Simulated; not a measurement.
Input (B2GP-PLYP/def2-TZVPD):

Input:
```yaml
crystal:
  periodic: [false, false, false]
  atoms:
    - {symbol: I, position_ang: [-1.81007967, 0.09986649, 0.02018407]}
    - {symbol: C, position_ang: [-0.01622876, -0.88569024, -0.19891728]}
    - {symbol: I, position_ang: [1.81254116, 0.03414637, 0.01725330]}
    - {symbol: H, position_ang: [-0.03308665, -1.78854005, -0.79067678]}
basis:
  gaussian:
    orbitals: def2-TZVPD
hamiltonian:
  xc: {name: B2GP-PLYP}
magnetization: {spin_polarized: true, initial_magnetization: 1}
correlation: {electrons: outside_noble_gas}
```

Output:

```
Functional definition: B2GP-PLYP
integrals: 0.26 GiB planned
1373 factors; integrals over basis functions are off by at most 7.7e-4 eV
mean field: 1.25 GiB planned
mean field evaluation 1: about -17227.5873 eV, gradient 1.3e1 eV
mean field evaluation 2: about -17227.6055 eV, gradient 1.3e1 eV
mean field evaluation 4: about -17228.6793 eV, gradient 2.8e0 eV
mean field evaluation 8: about -17228.7771 eV, gradient 2.5e-1 eV
mean field evaluation 16: about -17228.7792 eV, gradient 1.0e-3 eV
mean field -17228.77922616 eV, -633.1459584754 hartree, gradient 7.3e-6 eV, S^2 0.767238; 0 other end points of the search recorded, 0 dependent functions left out
19 core orbitals not correlated
reference -17228.77933006 eV, -633.1459622937 hartree; 10, 9 occupied and 135, 136 virtual orbitals, 1373 factors
second order -13.41351960 eV of doubles, -0.00000000 eV of singles
Total energy: -17233.60819712 eV, -633.3234198850 hartree
```
